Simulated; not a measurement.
**Which is lower?**

The two ends of one reaction step of C2H10AlN, singlet (PBE0-D4/def2-TZVP).

A:

```
atom    x (Å)    y (Å)    z (Å)
 Al1  -0.0255  -1.5845   0.3141
  H2  -2.8345  -1.4206   0.1149
  H3  -0.0983  -2.5612  -0.9309
  H4  -0.2686  -2.0128   1.8196
  H5  -2.5550  -0.7372  -0.0128
  N6   0.4341   0.1012   0.0062
  C7   0.5548   1.1011   1.0385
  C8   0.7009   0.6330  -1.3076
  H9   1.5647   1.5355   1.0650
 H10  -0.1497   1.9318   0.8839
 H11   0.3514   0.6695   2.0214
 H12   0.6058  -0.1464  -2.0674
 H13   1.7168   1.0480  -1.3774
 H14   0.0031   1.4427  -1.5675
```

B:

Al1  (-0.440, -1.736, 0.282)
H2  (-1.631, -1.705, 1.359)
H3  (-0.781, -2.331, -1.170)
H4  (1.051, -1.955, 0.837)
H5  (-1.243, 0.498, -0.535)
N6  (-0.326, 0.255, -0.171)
C7  (-0.074, 1.059, 1.031)
C8  (0.671, 0.505, -1.218)
H9  (0.878, 0.749, 1.462)
H10  (-0.033, 2.127, 0.797)
H11  (-0.861, 0.870, 1.761)
H12  (0.421, -0.082, -2.102)
H13  (1.646, 0.179, -0.853)
H14  (0.721, 1.566, -1.479)
(Å)

Program: an electronic-structure code. Basis: def2-TZVPP. Cores are frozen in the correlated methods. B3LYP uses VWN-RPA correlation.

Task: Which structure is lower at CCSD(T), and by how much? (Judge from chemistry; the value comes from the calculation.)

Result: The calculation gives: B, by 63.5 kJ/mol (electronic energy, against the other). By their contacts, A is a complex of C₂H₈AlN ([CH3][N]([CH3])[AlH2]) + H₂ and B is C₂H₁₀AlN ([CH3][NH]([CH3])[AlH3]).

All methods give the same order:

```json
{"method": "SPW92", "E(B) − E(A) (kJ/mol)": "-71.1"}
{"method": "PBE-D4", "E(B) − E(A) (kJ/mol)": "-54.7"}
{"method": "BLYP-D4", "E(B) − E(A) (kJ/mol)": "-45.4"}
{"method": "r2SCAN-D4", "E(B) − E(A) (kJ/mol)": "-60.9"}
{"method": "B97M-V", "E(B) − E(A) (kJ/mol)": "-71.8"}
{"method": "PBE0-D4", "E(B) − E(A) (kJ/mol)": "-65.8"}
{"method": "B3LYP-D4", "E(B) − E(A) (kJ/mol)": "-55.4"}
{"method": "r2SCAN0-D4", "E(B) − E(A) (kJ/mol)": "-67.9"}
{"method": "BHLYP-D4", "E(B) − E(A) (kJ/mol)": "-67.2"}
{"method": "CAM-B3LYP-D4", "E(B) − E(A) (kJ/mol)": "-63.1"}
{"method": "wB97X-V", "E(B) − E(A) (kJ/mol)": "-67.1"}
{"method": "wB97M-V", "E(B) − E(A) (kJ/mol)": "-62.5"}
{"method": "B2PLYP", "E(B) − E(A) (kJ/mol)": "-55.2"}
{"method": "PBE-QIDH", "E(B) − E(A) (kJ/mol)": "-67.9"}
{"method": "RPA on PBE", "E(B) − E(A) (kJ/mol)": "-61.7"}
{"method": "HF", "E(B) − E(A) (kJ/mol)": "-72.8"}
{"method": "MP2", "E(B) − E(A) (kJ/mol)": "-56.4"}
{"method": "CCSD", "E(B) − E(A) (kJ/mol)": "-66.4"}
{"method": "CCSD(T)", "E(B) − E(A) (kJ/mol)": "-63.5"}
```

T1 diagnostic: at most 0.012.

Labels in which every atom is bracketed show which atoms are joined, not bond orders.

For scale, one of the runs: CCSD(T)/def2-TZVPP, 275 basis functions, launched by `dft run in.yaml --threads 4 --pin off --events-out ev --progress --plain --max-ram 9574MiB`. Hardware: 4 CPU threads of an Intel Xeon Platinum 8488C, shared host. Wall time 86 s; peak host memory 7.4 GiB.
